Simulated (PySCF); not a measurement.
Isomers C$_{5}$H$_{4}$F$_{4}$:

A. `FC(=C(C/C=C/F)F)F`
B. SMILES C1(C(F)(F)F)=C(F)CC1
C. `C=C(/C=C/F)C(F)(F)F`

Spectrum 1. ¹³C{¹H} NMR (computed): δ 166.9 (CH), 140.9 (C), 131.9 (C), 126.0 (CH2), 115.1 (CH).

Spectrum 2. ¹³C{¹H} NMR (computed): δ 162.2 (C), 127.6 (C), 114.1 (C), 34.0 (CH2), 19.4 (CH2).

Spectrum 3. ¹³C{¹H} NMR (computed): δ 166.5 (C, ddd, J = 376.4, 354.1, 46.0 Hz), 160.8 (CH, d, J = 333.1 Hz), 138.8 (C, ddd, J = 310.6, 54.0, 12.2 Hz), 113.8 (CH, dd, J = 11.8, 4.2 Hz), 29.3 (CH2, ddt, J = 21.2, 7.4, 1.6 Hz).

Computed data (PySCF): J: B3LYP/pcJ-1 (spin–dipole term left out of most H,H and C,H couplings), σ from GIAO-PBE0/pcSseg-1, geometry: GFN2-xTB. Non-relativistic Hamiltonian, one conformer, in vacuum, equivalent nuclei averaged.

δ = σ(ref) − σ, references computed at the same level: TMS for ¹³C (σref 186.93). Splittings of carbon signals by F and P are missing where no couplings were computed. One-bond C–F couplings are unscaled and too large by tens of Hz. Shifts are as computed. Against solution values, carbons near 30 ppm lie about +3 ppm off and those near 130 ppm about +5 ppm. Of 1211 compounds with measured shifts, 218 miss one by over three times the rms of a fit or turn the order of signals round; such compounds aren't used in these exercises.

**Question.** Which spectrum belongs to which compound?

**Answer.** 1–C, 2–B, 3–A.

- Spectrum 1 (C): 5 ¹³C signals; δC 140.9 is a fully substituted alkene carbon; δC 131.9 is a CF3 carbon.
- Spectrum 2 (B): 5 ¹³C signals; δC 162.2 is a fully substituted alkene carbon; δC 127.6 is a CF3 carbon.
- Spectrum 3 (A): 5 ¹³C signals; δC 160.8 is an alkene CH; δC 138.8 is a fully substituted alkene carbon.

Wall times with 13 atoms in the input: PBE0/pcSseg-1 NMR shielding (3 runs), 24 to 33 s each on one thread (processor not recorded); B3LYP/pcJ-1 indirect spin-spin coupling, 4 min on one thread of Intel Xeon at 2.5 GHz. The times give a sense of scale, and aren't a controlled comparison. Some hosts were shared with other jobs, which can slow a run.
